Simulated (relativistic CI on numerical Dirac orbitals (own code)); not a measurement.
**Level scheme of Og¹⁴⁺**

Computed by Dirac-Coulomb-Breit CI, separate exchange-only KLI orbitals for each configuration, model QED (radiative potential, 1s self-energy scaled to tabulated hydrogen-like ionisation energies up to Z = 110 and extrapolated), unscaled Slater integrals (own radial code, finite nucleus).

Configurations in the expansion (outside the closed core [Xe] 4f14 5d10): 5f14.6s2.6p6.6d4, 5f14.6s2.6p6.6d3.7s, 5f14.6s2.6p6.6d3.6f, 5f14.6s2.6p5.6d5, 5f14.6s2.6p6.6d3.7p, 5f14.6s2.6p6.6d2.7s.7p, 5f14.6s2.6p6.6d3.5g, 5f14.6s2.6p6.6d2.6f.7s, 5f14.6s2.6p6.6d3.6g, 5f14.6s2.6p5.6d4.6f, 5f14.6s2.6p6.6d3.7d, 5f14.6s2.6p6.6d2.5g.7p, 5f14.6s2.6p6.6d2.5g.6f, 5f14.6s2.6p6.6d3.8s, 5f14.6s.6p6.6d5, 5f14.6s2.6p5.6d4.7s, 5f14.6s2.6p6.6d3.8p, 5f13.6s2.6p6.6d5, 5f14.6s2.6p6.6d3.7f, 5f14.6s2.6p6.6d2.6g.7p, 5f14.6s2.6p6.6d3.9s, 5f14.6s2.6p5.6d4.8s, 5f14.6s2.6p6.6d2.7s2, 5f14.6s2.6p6.6d.6f.7s2, 5f14.6s2.6p6.6d.7s2.7p, 5f14.6s2.6p6.6d.5g.7s2, 5f14.6s2.6p6.6d.6g.7s2, 5f14.6s2.6p6.6d2.5g.7s, 5f14.6s2.6p6.6d.5g.6f.7s, 5f14.6s2.6p6.6d.5g.7s.7p, 5f14.6s2.6p6.6d.5g2.7s, 5f14.6s2.6p6.6d.5g.6g.7s, 5f14.6s2.6p6.6d2.7p2, 5f14.6s2.6p6.6d.7s.7p2, 5f14.6s2.6p6.6d.6f.7p2, 5f14.6s2.6p6.6d.7p3, 5f14.6s2.6p6.6d.5g.7p2, 5f14.6s2.6p6.6d.6g.7p2, 5f14.6s2.6p6.6d2.6g.7s, 5f14.6s2.6p6.6d.6f.6g.7s, 5f14.6s2.6p6.6d.6g.7s.7p, 5f14.6s2.6p6.6d.6g2.7s, 5f14.6p6.6d6, 5f14.6p5.6d7. Double excitations out of closed p, d and f shells are left out; levels of such configurations are missing from the list, as are those of other unlisted configurations, and high levels can miss mixing partners. These lack a partner that the ground configuration has and come out too high: 5f14.6s2.6p5.6d4.6f, 5f14.6s2.6p5.6d4.7s, 5f13.6s2.6p6.6d5, 5f14.6s2.6p5.6d4.8s.

The lowest level is 5f14.6s2.6p6.6d4 3P_0, with 58 % of that term; Hund's rules for 5f14.6s2.6p6.6d4 give 5D with J = 0, of which the calculation keeps J, while another term leads.

```tsv
No.	Configuration	Term	J	E (cm⁻¹)	%	Landé g	Lifetime (s)
1	5f14.6s2.6p6.6d4	3P	0	0	58		
2	5f14.6s2.6p6.6d4	5D	1	57901	60	1.500	2.00e-04
3	5f14.6s2.6p6.6d4	3F	4	74714	28	1.075	
4	5f14.6s2.6p6.6d4	5D	2	76190	40	1.231	7.27e-03
5	5f14.6s2.6p6.6d4	3F	3	80945	28	1.141	2.73e-01
6	5f14.6s2.6p6.6d4	5D	0	129188	64		7.00e-05
7	5f14.6s2.6p6.6d4	5D	2	129458	48	1.251	1.07e-04
8	5f14.6s2.6p6.6d4	3H	4	132434	40	1.153	1.94e-04
9	5f14.6s2.6p6.6d4	5D	3	134219	48	1.168	1.92e-04
10	5f14.6s2.6p6.6d4	3H	5	140109	67	1.086	3.66e-04
11	5f14.6s2.6p6.6d4	1I	6	144654	51	1.079	1.90e-01
12	5f14.6s2.6p6.6d4	3P	1	144715	42	1.110	1.77e-04
13	5f14.6s2.6p6.6d4	3F	3	150385	44	1.084	2.60e-04
14	5f14.6s2.6p6.6d4	3G	4	151641	55	1.035	8.24e-04
15	5f14.6s2.6p6.6d4	3D	2	152226	31	1.100	5.80e-04
16	5f14.6s2.6p6.6d4	3F	2	170579	48	0.999	1.17e-04
17	5f14.6s2.6p6.6d4	3F	4	174779	64	1.202	4.04e-04
18	5f14.6s2.6p6.6d4	1D	2	190506	38	1.138	9.38e-04
19	5f14.6s2.6p6.6d4	5D	4	204680	34	1.159	8.05e-05
20	5f14.6s2.6p6.6d4	3F	3	205664	42	1.197	7.06e-05
21	5f14.6s2.6p6.6d4	3P	0	208902	61		1.77e-04
22	5f14.6s2.6p6.6d4	3D	1	212714	54	0.953	5.57e-05
23	5f14.6s2.6p6.6d4	3G	5	213428	67	1.145	1.46e-04
24	5f14.6s2.6p6.6d4	3H	6	214845	51	1.086	1.67e-04
25	5f14.6s2.6p6.6d4	3F	2	223938	49	1.043	8.37e-05
26	5f14.6s2.6p6.6d4	1F	3	226699	36	1.086	1.17e-04
27	5f14.6s2.6p6.6d4	1S	0	239886	78		1.61e-04
28	5f14.6s2.6p6.6d4	3P	1	245340	89	1.435	8.57e-05
29	5f14.6s2.6p6.6d4	3F	3	245734	67	1.069	1.27e-04
30	5f14.6s2.6p6.6d4	1G	4	248089	66	1.052	1.02e-04
31	5f14.6s2.6p6.6d4	1D	2	251909	59	1.138	1.14e-04
32	6d3(4F).7s	5F	1	288995	56	0.304	1.45e-05
33	5f14.6s2.6p6.6d4	3F	4	289214	47	1.169	5.08e-05
34	6d3(4F).7s	5F	2	296779	30	1.099	7.06e-06
35	5f14.6s2.6p6.6d4	1D	2	301975	36	1.092	4.91e-05
36	5f14.6s2.6p6.6d4	1S	0	338970	50		3.54e-05
37	6d3(4F).7s	5F	3	349280	74	1.230	8.35e-06
38	6d3(4F).7s	5F	2	351813	50	1.249	8.23e-06
39	6d3(4P).7s	5P	1	358502	51	1.814	8.43e-06
40	6d3(2G).7s	3G	4	362654	40	1.153	8.27e-06
41	6d3(2G).7s	3G	5	366835	43	1.166	6.16e-06
42	6d3(4F).7s	3F	2	368017	55	1.049	4.15e-06
43	6d3(2G).7s	3G	3	374031	54	0.912	5.81e-06
44	6d3(2H).7s	3H	4	375539	43	0.970	5.43e-06
45	6d3(2P).7s	1P	1	375954	35	1.120	4.54e-06
46	6d3(2P).7s	3P	0	379798	98		5.21e-06
47	6d3(4P).7s	5P	3	392240	48	1.438	5.26e-06
48	6d3(2F).7s	3F	2	406476	33	1.055	4.29e-06
49	6d3(4F).7s	5F	4	422500	54	1.217	5.42e-06
50	6d3(4F).7s	5F	5	426954	51	1.221	5.75e-06
51	6d3(4F).7s	3F	3	432483	36	1.121	4.53e-06
52	6d3(2P).7s	3P	1	436196	41	1.636	5.23e-06
53	6d3(2D).7s	3D	2	436685	35	1.326	4.84e-06
54	6d3(2D).7p	3F°	2	439410	39	0.702	2.76e-10
55	6d3(2H).7s	3H	6	441913	99	1.166	5.09e-06
56	6d3(2F).7s	3F	3	442343	40	1.256	4.42e-06
57	6d3(4F).7s	3F	4	442626	46	1.056	4.07e-06
58	6d3(4P).7s	3P	1	448295	52	1.036	4.16e-06
59	6d3(4F).7p	3D°	1	451634	41	0.721	2.61e-11
60	6d3(4P).7s	3P	0	452243	98		3.37e-06
61	6d3(2D).7s	3D	3	453169	50	1.226	4.34e-06
62	6d3(2H).7s	1H	5	453393	66	1.021	4.19e-06
63	6d3(2F).7s	3F	4	455590	76	1.196	4.28e-06
64	6d3(4P).7s	3P	2	455760	35	1.195	3.65e-06
65	6d3(2F).7s	3F	2	462574	37	0.991	3.94e-06
66	6d3(2F).7s	1F	3	465782	67	1.031	4.04e-06
67	6d3(2D).7s	3D	1	480592	78	0.628	4.46e-06
68	6d3(2D).7s	3D	2	482452	42	1.205	4.09e-06
69	6d3(2G).7s	3G	5	500162	53	1.222	4.30e-06
70	6d3(4F).7p	3D°	2	503372	25	1.022	5.82e-11
```

Energies count from the lowest computed level; ° marks odd parity; lifetimes are radiative, by E1, M1, E2, M2, E3 decay to levels of this space only; some are left blank where a channel outside the calculation adds to the decay or the decay crosses a small, uncertain gap. Percentages are summed over parent terms; the parents shown are those of the largest component, closed shells are left out there.

The mean weight of the leading LS term, summed over parents, in these 70 levels is 52 %, and that of the leading jj configuration (from the same eigenvectors) 94 %, so jj coupling describes them better and the LS labels are nominal.

At this charge energies of transitions that change n are usually good to better than 1 %, and those within a shell (Δn = 0) to a few per cent. Terms inside the open d or f shell come out 10 to 20 % too wide with unscaled integrals. Levels and lines within the n = 5 or 6 shells can be off by up to 10 % or somewhat more, and those that change n by about 2 %, since core polarisation is missing.

LS names give the leading component of a level, which can be under half, so a name can repeat, a term be missing and a line seem to break the LS rules.

Run time: the calculation behind this took 21 s on one thread of Intel Xeon Platinum 8375C (Ice Lake). The host was shared with other jobs.
